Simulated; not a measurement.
Consider the substitution at a C–O bond: `FCOC(F)(F)F` + `[CH3][AlH][SH]` → `[CH3][AlH][S]CF` + `OC(F)(F)F`.

Isolated molecules relaxed with PBE0-D4/def2-TZVP; ΔE leaves out vibrations. CBS: MP2 limit from def2 TZ/QZ plus the TZ coupled-cluster correction, frozen cores. This one scheme is used for every species. DFT in def2-TZVPP. B3LYP here is the variant with VWN-RPA as its local correlation; programs differ in this. Each species was taken in one conformer, which may not be the lowest.

```json
{"level": "r2SCAN-D4", "ΔE (kJ/mol)": "-3.1", "difference from CCSD(T)/CBS": "2.6"}
{"level": "PBE0-D4", "ΔE (kJ/mol)": "-6.9", "difference from CCSD(T)/CBS": "-1.2"}
{"level": "B3LYP-D4", "ΔE (kJ/mol)": "-4.4", "difference from CCSD(T)/CBS": "1.3"}
{"level": "r2SCAN", "ΔE (kJ/mol)": "-3.0", "difference from CCSD(T)/CBS": "2.7"}
{"level": "HF/def2-TZVPP", "ΔE (kJ/mol)": "10.8", "difference from CCSD(T)/CBS": "16.5"}
{"level": "CCSD(T)/def2-TZVPP", "ΔE (kJ/mol)": "0.3", "difference from CCSD(T)/CBS": "6.0"}
{"level": "HF/def2-QZVPP", "ΔE (kJ/mol)": "10.5", "difference from CCSD(T)/CBS": "16.2"}
{"level": "SCS-MP2/def2-QZVPP", "ΔE (kJ/mol)": "-5.6", "difference from CCSD(T)/CBS": "0.1"}
{"level": "HF/CBS(def2)", "ΔE (kJ/mol)": "10.5", "difference from CCSD(T)/CBS": "16.2"}
{"level": "MP2/CBS(def2)", "ΔE (kJ/mol)": "-11.7", "difference from CCSD(T)/CBS": "-6.0"}
{"level": "CCSD(T)/CBS", "ΔE (kJ/mol)": "-5.7", "difference from CCSD(T)/CBS": "0"}
```

Largest T1 diagnostic among the species: 0.012.

In def2-TZVPP, CCSD(T) changes the Hartree–Fock value by −10.4 kJ/mol (the triples alone add −1.8 kJ/mol) and MP2 changes it by −16.4 kJ/mol. From PBE to PBE0 (25 % exact exchange), in def2-TZVPP and without D4, ΔE moves by +3.2 kJ/mol.

CCSD(T)/CBS has its own doubt, a few kJ/mol and more with outer-core shells, so smaller differences from it don't rank the levels.

Wall-clock times of runs on species here (6 to 11 atoms): PBE0-D4/def2-TZVPP single point (4 runs), 1.6 to 3.1 s each; r2SCAN-D4/def2-TZVPP single point (4 runs), 2.7 to 4.7 s each; PBE0-D4/def2-TZVP relaxation (4 runs), 16 to 45 s each; PBE0-D4/def2-TZVP vibrational analysis (3 runs), 60 s to 2.4 min each. They ran on 2 to 4 threads of Arm Neoverse V1 (where recorded). Some hosts were shared, and the program was a development build.
